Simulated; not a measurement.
Reactions of CH7BGaN (`C[B](N)[GaH2]`).

Computed with an electronic-structure code on PBE0-D4/def2-TZVP structures; ΔE is electronic, products minus reactants. CCSD(T)/CBS adds triple-zeta CCSD(T) − MP2 to the extrapolated MP2 energy (def2 sets, frozen cores). This one scheme is used for every species. DFT in def2-TZVPP. B3LYP here is the variant with VWN-RPA as its local correlation; programs differ in this. def2 core potentials past Kr. For As, Br, Ga, Se, Te outer-core shells are correlated without core-valence functions, which leaves a few kJ/mol of doubt a bond. Scalar relativity is left out up to krypton. One conformer a species, not always the lowest. Close contacts that the SMILES don't draw, and that count in the energies: Ga···S 2.53 Å in `S[PH][GaH2]`.

```csv
reaction,ωB97X-V (eV),CCSD/CBS(def2) (eV),PBE-D4 (eV),B3LYP-D4 (eV),CCSD(T)/CBS(def2) (eV)
`C[B](N)[GaH2]` + `[AsH3]` → `[GaH2][AsH2]` + `CBN`,-0.88,-0.90,-0.85,-0.89,-0.88
`C[B](N)[GaH2]` + `CCN` → `CC[NH][GaH2]` + `CBN`,-0.84,-0.85,-0.76,-0.85,-0.86
`C[B](N)[GaH2]` + CH₃OH → `COB(C)N` + `[GaH3]`,-1.44,-1.37,-1.27,-1.42,-1.35
`C[B](N)[GaH2]` + HBr → `CB(N)Br` + `[GaH3]`,-1.13,-1.09,-1.01,-1.07,-1.07
`C[B](N)[GaH2]` + `PS` → `S[PH][GaH2]` + `CBN`,-0.82,-0.85,-0.92,-0.84,-0.90
`C[B](N)[GaH2]` + `O[SiH]([SiH3])[TeH]` → `CB(N)[TeH]` + `O[SiH]([SiH3])[GaH2]`,-0.12,-0.11,-0.12,-0.12,-0.10
`C[B](N)[GaH2]` + `FC=[Se]` → `CB(N)C=[Se]` + `[F][GaH2]`,-1.96,-2.08,-1.78,-1.96,-2.05
`C[B](N)[GaH2]` + H–F → `CB(N)F` + `[GaH3]`,-1.72,-1.60,-1.53,-1.69,-1.55
```

Largest T1 diagnostic: 0.016, for `FC=[Se]`.

Wall times of runs on species here (2 to 13 atoms): PBE-D4/def2-TZVPP single point (21 runs), 0.2 to 7.5 s each; PBE0-D4/def2-TZVP vibrational analysis (18 runs), 1.2 s to 5.7 min each. They ran on 2 to 4 threads of various AMD EPYC, Arm Neoverse and Intel Xeon processors (where recorded). Some hosts were shared, so the times are rough. The program was a development build.
